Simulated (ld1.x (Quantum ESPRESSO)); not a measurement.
**Scattering properties, TM potential for francium (Fr)**

ld1.x (Quantum ESPRESSO) 7.5 input, shortened:

```
&input
   title='Fr', zed=87., rel=1, dft='PZ', iswitch=3,
   config='[Rn] 6d0 7s1 7p0'
 /
 &inputp
   pseudotype=2, tm=.true., lloc=0,
   nlcc=.false.
 /
3
7P  2  1   0.00   0.00  3.65  3.65  0.0
6D  3  2   0.00   0.00  4.20  4.20  0.0
7S  1  0   1.00   0.00  3.90  3.90  0.0
 &test
   configts(1)='6d0 7s1 7p0'
 /
```

The phase is arctan(r·u′/u) with u = r·R(r), unwrapped; energies in Ry, scanned from -2 to 5 Ry. A pole is an energy at which the radial function vanishes at the test radius. The pseudo phase is shifted by a multiple of π to meet the all-electron one at the reference energy, and phase errors are pseudo minus all-electron; the curves can meet again beyond the range given. Levels narrower than the energy grid can be missing from the lists of poles.

```
channel  radius (bohr)  reference energy (Ry)  poles, all-electron      poles, pseudo  unbroken range about the reference energy with phases within 0.05 rad  phase error 1 Ry above the reference energy (rad)
      s           4.55                  -0.17           0.65, 3.84   0.56, 2.14, 4.53                                                              below 0.8                                             -0.055
      p           4.55                  -0.05    -0.86, 1.43, 4.88  -1.03, 1.08, 3.58                                                            -0.7 to 0.2                                             -0.080
      d           4.55                  -0.02           0.42, 2.78         0.44, 3.38                                                              below 0.9                                             +0.062
```

Note: ghost state, extra bound levels that the all-electron valence spectrum of the same l lacks: p at -14.6 eV. A true bound ghost makes a file unfit for plane-wave use.

Phases in the d channel:

```json
{"E (Ry)": "-2.00", "all-electron": "1.413", "pseudo": "1.413"}
{"E (Ry)": "-1.76", "all-electron": "1.402", "pseudo": "1.402"}
{"E (Ry)": "-1.52", "all-electron": "1.388", "pseudo": "1.389"}
{"E (Ry)": "-1.28", "all-electron": "1.370", "pseudo": "1.371"}
{"E (Ry)": "-1.04", "all-electron": "1.346", "pseudo": "1.347"}
{"E (Ry)": "-0.80", "all-electron": "1.310", "pseudo": "1.311"}
{"E (Ry)": "-0.56", "all-electron": "1.248", "pseudo": "1.249"}
{"E (Ry)": "-0.32", "all-electron": "1.107", "pseudo": "1.109"}
{"E (Ry)": "-0.08", "all-electron": "0.447", "pseudo": "0.448"}
{"E (Ry)": "0.16", "all-electron": "-1.240", "pseudo": "-1.236"}
{"E (Ry)": "0.40", "all-electron": "-1.556", "pseudo": "-1.546"}
{"E (Ry)": "0.64", "all-electron": "-1.684", "pseudo": "-1.666"}
{"E (Ry)": "0.88", "all-electron": "-1.803", "pseudo": "-1.761"}
{"E (Ry)": "1.12", "all-electron": "-2.012", "pseudo": "-1.889"}
{"E (Ry)": "1.36", "all-electron": "-2.777", "pseudo": "-2.166"}
{"E (Ry)": "1.60", "all-electron": "-4.110", "pseudo": "-3.125"}
{"E (Ry)": "1.84", "all-electron": "-4.452", "pseudo": "-4.140"}
{"E (Ry)": "2.08", "all-electron": "-4.573", "pseudo": "-4.427"}
{"E (Ry)": "2.32", "all-electron": "-4.638", "pseudo": "-4.542"}
{"E (Ry)": "2.56", "all-electron": "-4.681", "pseudo": "-4.606"}
{"E (Ry)": "2.80", "all-electron": "-4.715", "pseudo": "-4.647"}
{"E (Ry)": "3.04", "all-electron": "-4.746", "pseudo": "-4.678"}
{"E (Ry)": "3.28", "all-electron": "-4.777", "pseudo": "-4.703"}
{"E (Ry)": "3.52", "all-electron": "-4.813", "pseudo": "-4.725"}
{"E (Ry)": "3.76", "all-electron": "-4.864", "pseudo": "-4.746"}
{"E (Ry)": "4.00", "all-electron": "-4.951", "pseudo": "-4.768"}
{"E (Ry)": "4.24", "all-electron": "-5.168", "pseudo": "-4.793"}
{"E (Ry)": "4.48", "all-electron": "-6.193", "pseudo": "-4.825"}
{"E (Ry)": "4.72", "all-electron": "-7.373", "pseudo": "-4.870"}
{"E (Ry)": "4.96", "all-electron": "-7.617", "pseudo": "-4.950"}
```

Timing: the calculation behind this needed 1.8 s on one thread (processor not recorded).
